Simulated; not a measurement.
Total energies of PTCDA (C₂₄H₈O₆) from the program at PBE0-D4/def2-TZVP, gas phase (1 Eh = 27.2114 eV = 2625.5 kJ/mol). The reference geometry is relaxed at PBE-D4/def2-SVP.

| state | geometry | energy (Eh) |
| --- | --- | --- |
| charge 0 singlet | reference | -1369.85652 |
| charge 1 doublet | reference | -1369.55910 |
| charge -1 doublet | reference | -1369.97039 |
| free O atom (triplet) | – | -75.01860 |
| free C atom (triplet) | – | -37.80537 |
| free H atom (doublet) | – | -0.50104 |

Single mean-field runs in def2-TZVP are fitted with def2-universal-jkfit.

Work out the vertical ionisation energy to the doublet.

E(charge 1 doublet) − E(charge 0 singlet) = -1369.55910 − (-1369.85652) = 0.29742 Eh = 8.09 eV. For comparison, −ε of the highest occupied level is 6.90 eV at this level, 1.19 eV less.

Work out the vertical electron affinity, to the doublet.

E(charge 0 singlet) − E(charge -1 doublet) = -1369.85652 − (-1369.97039) = 0.11387 Eh = 3.10 eV. The basis lacks diffuse functions, which makes affinities too small.

Give the fundamental gap IE − EA, the Mulliken electronegativity (IE + EA)/2 and the hardness (IE − EA)/2.

From the values in Eh: IE − EA = 0.29742 − 0.11387 = 0.18355 Eh = 4.99 eV; (IE + EA)/2 = 5.60 eV; (IE − EA)/2 = 2.50 eV. The HOMO–LUMO gap of the same run is 2.69 eV, 2.30 eV smaller than the fundamental gap.

What is the binding energy per atom against free atoms?

Atoms: 6 × (-75.01860) + 24 × (-37.80537) + 8 × (-0.50104) = -1361.44880 Eh. Binding: -1361.44880 − (-1369.85652) = 8.40772 Eh = 228.79 eV, or 6.02 eV for each of 38 atoms (no zero-point energy, no counterpoise term).

Timing: 3 timed runs behind this (PBE0-D4/def2-TZVP single point; inputs of 38 atoms) took 8.5 to 17 s of wall time each, on one NVIDIA H100 GPU, with 2 threads of AMD EPYC 7R13. Launch command: `dft run in.yaml --threads 2 --pin off --events-out ev --progress --plain --max-ram 32768MiB --backend cuda --devices 0, --max-vram 18GiB`. The hosts and some GPUs were shared, and the program was a development build.
